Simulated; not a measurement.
Reactions of BrH3InNS, SMILES `[NH2][In]([SH])[Br]`.

Computed with an electronic-structure code on PBE0-D4/def2-TZVP structures; ΔE is electronic, products minus reactants. CCSD(T)/CBS adds triple-zeta CCSD(T) − MP2 to the extrapolated MP2 energy (def2 sets, frozen cores). This one scheme is used for every species. DFT in def2-TZVPP. B3LYP here is the variant with VWN-RPA as its local correlation; programs differ in this. No spin–orbit coupling; open shells (•) take unrestricted orbitals. Elements past krypton have def2 core potentials. For Br, In outer-core shells are correlated without core-valence functions, which leaves a few kJ/mol of doubt a bond. Scalar relativity is left out up to krypton. One conformer a species, not always the lowest.

| reaction | r2SCAN-D4 (eV) | MP2/CBS(def2) (eV) | ωB97X-V (eV) | B3LYP-D4 (eV) |
| --- | --- | --- | --- | --- |
| `[NH2][In]([SH])[Br]` + H–F → `[NH2][In]([F])[Br]` + H₂S | 0.33 | 0.49 | 0.29 | 0.33 |
| `[NH2][In]([SH])[Br]` + H₂S → `[SH][In]([SH])[Br]` + NH₃ | -0.87 | -0.85 | -0.80 | -0.85 |
| `[NH2][In]([SH])[Br]` + CH₄ → `[CH3][In]([SH])[Br]` + NH₃ | 0.22 | 0.22 | 0.23 | 0.22 |
| `[NH2][In]([SH])[Br]` → `[NH2][In][Br]`• + `[SH]`• | 3.07 | 3.56 | 3.31 | 2.95 |
| `[NH2][In]([SH])[Br]` + CH₄ → `[CH3][In]([NH2])[Br]` + H₂S | 1.12 | 1.08 | 1.06 | 1.10 |
| `[NH2][In]([SH])[Br]` + H₂O → `[OH][In]([SH])[Br]` + NH₃ | -0.22 | -0.13 | -0.19 | -0.20 |
| `[NH2][In]([SH])[Br]` + NH₃ → `[NH2][In]([NH2])[SH]` + HBr | 1.45 | 1.42 | 1.40 | 1.43 |
| `[NH2][In]([SH])[Br]` + HBr → `[SH][In]([Br])[Br]` + NH₃ | -1.28 | -1.27 | -1.25 | -1.28 |
| `[NH2][In]([SH])[Br]` + `C[Si]N` → `[CH3][In]([SH])[Br]` + `N[Si]N` | -0.89 | -0.89 | -0.87 | -0.89 |
| `[NH2][In]([SH])[Br]` + `CCCCBr` → `[NH2][In]([Br])[Br]` + `CCCCS` | -0.41 | -0.41 | -0.44 | -0.41 |

Question: Give the CCSD(T)/CBS values in the same order. (Estimate.)

Answer: the program gave: 0.41, -0.82, 0.22, 3.35, 1.06, -0.15, 1.39, -1.25, -0.85, -0.42 eV.

Largest T1 diagnostic: 0.016, for `[NH2][In][Br]`•.

Wall-clock times of runs on species here (2 to 15 atoms): PBE0-D4/def2-TZVPP single point (21 runs), 0.15 to 10 s each on 2 to 4 threads, plus one NVIDIA H100 GPU for one of the runs; PBE0-D4/def2-TZVP vibrational analysis (20 runs), 0.8 s to 7.3 min each on 2 to 4 threads, plus one NVIDIA H100 GPU for one of the runs. They ran on various AMD EPYC, Arm Neoverse and Intel Xeon processors (where recorded). Some hosts and some GPUs were shared, so the times are rough. The program was a development build.
